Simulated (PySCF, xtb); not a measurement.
C₄H₁₁N, charge +1, multiplicity 2. Atoms are numbered in the order given.

```xyz
16

C      0.8663    -1.2788     0.0000
C     -0.0340     0.0591     0.0000
C      0.2477     0.8450    -1.2868
C      0.2477     0.8450     1.2868
N     -1.3611    -0.4393     0.0000
H      1.9010    -0.9035     0.0000
H      0.6819    -1.8745     0.9030
H      0.6819    -1.8745    -0.9030
H     -0.3560     1.7642    -1.3119
H      1.3089     1.1267    -1.3114
H      0.0346     0.2486    -2.1874
H     -0.3560     1.7642     1.3119
H      0.0346     0.2486     2.1874
H      1.3089     1.1267     1.3114
H     -1.8389    -0.6867     0.8733
H     -1.8389    -0.6867    -0.8733
```
Charge +1, spin multiplicity 2.

Coordinates come from a B3LYP-D3(BJ)/def2-SVP optimisation. The multiplicity is an assumed one; other spin states were not compared. Other conformers were not sampled.

These are IEF-PCM-M06-2X/def2-SVP run with PySCF values and carry that method's errors.

The values are the electrostatic part of the solvation free energy, E(continuum) − E(gas) at the gas-phase geometry, in a cavity of scaled van der Waals radii (PySCF's table); cavitation and dispersion terms are not included.

| solvent | ε | ΔG(elec) (kcal/mol) |
|---|---|---|
| water | 78.36 | -62.0 |
| chlorobenzene | 5.70 | -51.1 |
| 2-propanol | 19.26 | -59.4 |

For comparison, GFN2-xTB/ALPB(water) (xtb, at the GFN2-xTB geometry, all terms of that model) gives -58.1 kcal/mol.
